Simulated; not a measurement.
Results of a calculation; reference values are marked as such.
Valence configurations of the californium ion Cf2+ (all share [Rn]). Level of theory: Dirac Kohn-Sham, LDA (Slater exchange, Perdew-Wang correlation), spin-unpolarised, spherical densities, point nucleus; open shells fill j = l - 1/2 first (a radial shooting solver on a logarithmic mesh with Libxc functionals). Energies are relative to 5f10; eigenvalues in eV.

\begin{tabular}{lrrrrrr}
valence & E (eV) & e(5f5/2) & e(5f7/2) & e(6d3/2) & e(7p1/2) & e(7s1/2) \\ \hline
5f10 & 0.000 & -19.127 & -17.504 & - & - & - \\
5f9 7s1 & 3.757 & -24.877 & -23.153 & - & - & -17.456 \\
5f8 7s2 & 11.643 & -31.113 & -29.288 & - & - & -19.116 \\
5f9 6d1 & 4.875 & -23.073 & -21.357 & -15.245 & - & - \\
5f7 6d1 7s2 & 23.220 & -35.595 & -33.677 & -20.585 & - & -19.800 \\
5f7 6d3 & 22.590 & -31.540 & -29.637 & -17.890 & - & - \\
5f9 7p1 & 8.375 & -25.885 & -24.158 & - & -13.428 & - \\
5f8 7s1 7p1 & 16.666 & -32.086 & -30.258 & - & -14.626 & -19.677 \\
5f6 6d3 7s1 & 36.624 & -38.046 & - & -20.522 & - & -19.528 \\
5f7 6d2 7s1 & 22.679 & -33.529 & -31.619 & -19.224 & - & -18.918 \\
\end{tabular}

NIST lists [Rn] 5f10 as the ground configuration; this level of theory agrees among the configurations tried. The energies are those of spherical spin-averaged densities, not of single terms.

Timing: 10 timed runs behind this needed 0.2 to 0.23 s of wall time each (median 0.22 s), on one thread of Arm Neoverse V2. The hosts were shared with other jobs.
